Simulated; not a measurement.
Li III, configuration 1s1 (the NIST ground configuration).

Calculated with a radial shooting solver on a logarithmic mesh with Libxc functionals: scalar-relativistic Kohn-Sham, LDA (Slater exchange, Perdew-Wang correlation), spin-polarised, spherical densities, point nucleus; open shells are filled with parallel spins first.

Energy parts (hartree):
| part | energy |
|---|---|
| total | -4.40264 |
| kinetic | 4.38168 |
| electron-nucleus | -8.88094 |
| Hartree | 0.92156 |
| exchange-correlation | -0.82494 |

Orbitals (lengths in bohr, moments of r in powers of bohr; <r^-3> diverges for s and p1/2; r(90%) holds 90 % of the orbital's charge):
orbital	occ.	eigenvalue (hartree)	<r>	r(90%)	<r^4>	<r^-3>
1s up	1	-3.74873	0.5097	0.908	0.3085	-
2s up	0	-0.68187	2.267	3.50	62.24	-
2p up	0	-0.63521	1.962	3.19	43.58	0.7834

The highest occupied level is 1s up at -102.01 eV. Spin moment in Bohr magnetons: 1. For comparison, the ionisation energy in NIST's Atomic Spectra Database is 122.45 eV (theoretical). In exact Kohn-Sham theory the highest level is minus the ionisation energy, but local and semilocal functionals leave it too shallow, through self-interaction and a potential that decays too fast; potentials with the right tail come closer. Summed over all electrons, <r^2> = 0.3482 bohr^2, which gives a Langevin (diamagnetic) susceptibility term of -0.276 x 10^-6 cm^3/mol. The density falls to 0.001 e/bohr^3 at r = 1.54 bohr.

Time and hardware: the calculation behind this needed 0.05 s of wall time on one thread of Arm Neoverse N1. The host was shared with other jobs, which can slow a run.
